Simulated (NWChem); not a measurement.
Molecule: C$_{2}$H$_{10}$Al$_{2}$O$_{2}$; SMILES of its parts C[O][AlH2].C[O][AlH2]

```xyz
16

Al     1.4273     0.0000     0.0000
Al    -1.4273     0.0000     0.0000
O      0.0000     1.2009    -0.0415
C      0.0000     2.6104     0.0098
H      0.8900     2.9732     0.5475
H      0.0005     3.0378    -1.0059
H     -0.8904     2.9733     0.5468
H      2.2105     0.1038     1.3824
H      2.2103    -0.1039    -1.3824
O      0.0000    -1.2009     0.0416
C      0.0000    -2.6103    -0.0099
H     -0.8904    -2.9732    -0.5470
H      0.8900    -2.9731    -0.5478
H      0.0005    -3.0380     1.0056
H     -2.2105     0.1039     1.3824
H     -2.2103    -0.1039    -1.3824
```
Atoms are numbered in this order, from 1.

Program: NWChem. The geometry was optimised at PBE0/def2-SVP. No frequency run checked for a minimum. Level B3LYP/def2-SVP: energy and gradient on several grids; changes count from the extra-fine grid, which is no exact limit either.

Task: Which is the coarsest grid (fine; coarse; medium; xfine; xcoarse) from which on the energy stays within 500 μHa and each gradient component within 500 μHa/bohr of xfine?

Result: coarse.
| grid | size of the energy change (μHa) | largest change of a gradient component (μHa/bohr) | time, medium = 1 (rough) |
|---|---|---|---|
| xcoarse | 900 | 3000 | about 1 |
| coarse | 80 | 200 | about 1 |
| medium | 10 | 70 | about 1 |
| fine | < 10 | < 30 | about 1 |
| xfine | < 10 | < 30 | 2 |
